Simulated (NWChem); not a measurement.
System: C$_{3}$H$_{4}$F$_{2}$O; SMILES C1([C@H]([C@@H]1F)F)O

The following NWChem deck was run.

```
start job
memory heap 200 mb stack 700 mb global 900 mb
geometry units angstroms
  O      1.826646    -0.437525     0.461316
  C      0.816695    -0.125381    -0.424961
  C     -0.574482    -0.647653    -0.164556
  F     -0.826600    -1.359589     0.957518
  C     -0.287162     0.813320    -0.002846
  F     -0.794691     1.678544    -0.921443
  H      2.446416     0.298583     0.532891
  H      1.107175    -0.086987    -1.474102
  H     -1.174534    -0.998641    -0.995003
  H     -0.279152     1.240096     0.992255
end
basis spherical
  * library def2-svp
end
dft
  xc xpbe96 cpbe96
  disp vdw 4
  iterations 150
end
driver
  maxiter 120
end
task dft optimize
task dft freq
```

Output (shortened):

```
             Northwest Computational Chemistry Package (NWChem) 7.3.0
             --------------------------------------------------------

 C1  symmetry detected

                             Geometry "geometry" -> ""
                             -------------------------

 Output coordinates in angstroms (scale by  1.889725989 to convert to a.u.)

  No.       Tag          Charge          X              Y              Z
 ---- ---------------- ---------- -------------- -------------- --------------
    1 O                    8.0000     1.43480065    -1.23498806     0.16778508
    2 C                    6.0000     0.75081279    -0.20018005    -0.43575017
    3 C                    6.0000    -0.75759834    -0.22446831    -0.44337914
    4 F                    9.0000    -1.41747788    -1.22143325     0.18914463
    5 C                    6.0000    -0.03504287     0.77234104     0.40951578
    6 F                    9.0000    -0.06418454     2.08136687     0.04124842
    7 H                    1.0000     2.24150330    -0.90461147     0.58151805
    8 H                    1.0000     1.21114160     0.20588862    -1.33561416
    9 H                    1.0000    -1.28988023     0.09771746    -1.32981555
   10 H                    1.0000    -0.05523767     0.65535121     1.48577479

 Effective nuclear repulsion energy (a.u.)     246.5121667405

                                Z-matrix (autoz)
                                --------

 Units are Angstrom for bonds and degrees for angles

[...]

      ----------------------
      Optimization converged
      ----------------------

  Step       Energy      Delta E   Gmax     Grms     Xrms     Xmax
  ---- ---------------- -------- -------- -------- -------- --------
@    7    -390.86333610 -1.0D-06  0.00007  0.00002  0.00051  0.00121
                                     ok       ok       ok       ok

                                Z-matrix (autoz)
                                --------

 Units are Angstrom for bonds and degrees for angles

[...]

 Rotational Constants
 --------------------
 A=   0.158927 cm-1  (  0.228655 K)
 B=   0.103592 cm-1  (  0.149042 K)
 C=   0.070062 cm-1  (  0.100801 K)

 Temperature                      =   298.15K
 frequency scaling parameter      =   1.0000

 Zero-Point correction to Energy  =   42.698 kcal/mol  (  0.068044 au)
 Thermal correction to Energy     =   46.414 kcal/mol  (  0.073966 au)
 Thermal correction to Enthalpy   =   47.006 kcal/mol  (  0.074910 au)

 Total Entropy                    =   76.580 cal/mol-K
   - Translational                =   39.517 cal/mol-K (mol. weight =  94.0230)
   - Rotational                   =   26.727 cal/mol-K (symmetry #  =        1)
   - Vibrational                  =   10.336 cal/mol-K

 Cv (constant volume heat capacity) =   20.698 cal/mol-K
   - Translational                  =    2.979 cal/mol-K
   - Rotational                     =    2.979 cal/mol-K
   - Vibrational                    =   14.739 cal/mol-K

[normal modes left out]

 ----------------------------------------------------------------------------
 Normal Eigenvalue ||           Projected Infra Red Intensities
  Mode   [cm**-1]  || [atomic units] [(debye/angs)**2] [(KM/mol)] [arbitrary]
 ------ ---------- || -------------- ----------------- ---------- -----------
    1       -0.000 ||    0.000339           0.008         0.330       0.152
    2       -0.000 ||    0.000804           0.019         0.784       0.361
    3       -0.000 ||    0.000345           0.008         0.336       0.155
    4       -0.000 ||    0.000201           0.005         0.196       0.090
    5       -0.000 ||    0.000073           0.002         0.071       0.033
    6       -0.000 ||    0.000002           0.000         0.002       0.001
    7      185.764 ||    0.001155           0.027         1.126       0.518
    8      253.420 ||    0.048572           1.121        47.350      21.798
    9      274.837 ||    0.008280           0.191         8.071       3.716
   10      299.921 ||    0.002236           0.052         2.180       1.004
   11      318.408 ||    0.090762           2.094        88.479      40.732
   12      476.629 ||    0.005283           0.122         5.150       2.371
   13      624.185 ||    0.031373           0.724        30.584      14.079
   14      827.389 ||    0.013526           0.312        13.186       6.070
   15      908.473 ||    0.001936           0.045         1.888       0.869
   16      927.516 ||    0.009171           0.212         8.940       4.116
   17      980.612 ||    0.001653           0.038         1.611       0.742
   18     1053.174 ||    0.007021           0.162         6.844       3.151
   19     1112.287 ||    0.041617           0.960        40.570      18.677
   20     1134.640 ||    0.132559           3.058       129.226      59.489
   21     1147.026 ||    0.029569           0.682        28.825      13.270
   22     1191.444 ||    0.103922           2.398       101.308      46.638
   23     1236.431 ||    0.020950           0.483        20.424       9.402
   24     1275.239 ||    0.022009           0.508        21.455       9.877
   25     1327.627 ||    0.015571           0.359        15.179       6.988
   26     1476.688 ||    0.005507           0.127         5.368       2.471
   27     3000.057 ||    0.025011           0.577        24.382      11.224
   28     3077.368 ||    0.001120           0.026         1.092       0.503
   29     3081.113 ||    0.016977           0.392        16.550       7.619
   30     3691.862 ||    0.030944           0.714        30.166      13.887
 ----------------------------------------------------------------------------
```

Level: PBE-D3(BJ)/def2-SVP.
